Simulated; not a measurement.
The input (input.yaml):

```yaml
crystal:
  periodic: [false, false, false]
  atoms:
    - { symbol: C, position_ang: [-1.19222, 0.571, -0.2047] }
    - { symbol: C, position_ang: [-0.07051, -0.44709, -0.2801] }
    - { symbol: "N", position_ang: [0.80952, -0.50221, 1.01527] }
    - { symbol: Al, position_ang: [1.85103, -0.13797, -0.33572] }
    - { symbol: H, position_ang: [-1.70376, 0.63979, -1.16256] }
    - { symbol: H, position_ang: [-1.92467, 0.27818, 0.54987] }
    - { symbol: H, position_ang: [-0.80475, 1.55329, 0.05803] }
    - { symbol: H, position_ang: [1.17601, -0.89533, 1.90563] }
    - { symbol: H, position_ang: [0.3271, -0.73355, 1.8744] }
    - { symbol: H, position_ang: [3.19612, 0.2114, -0.99829] }
basis:
  gaussian: { orbitals: def2-SVP }
hamiltonian:
  xc: hf
relax:
  f_tol: 0.02
  max_steps: 50
```

Run as:

```bash
$ dft run input.yaml --threads 1 --pin off --max-ram 2048MiB --backend cpu --events-out ev --progress --plain --runs-dir out
```

Hardware: 1 thread of Arm Neoverse V1, with other jobs on the host.

**Question.** Roughly how long does this run take, and how much memory?

**Answer.** 25 s, with a peak of 0.15 GiB, for 14 ionic steps.
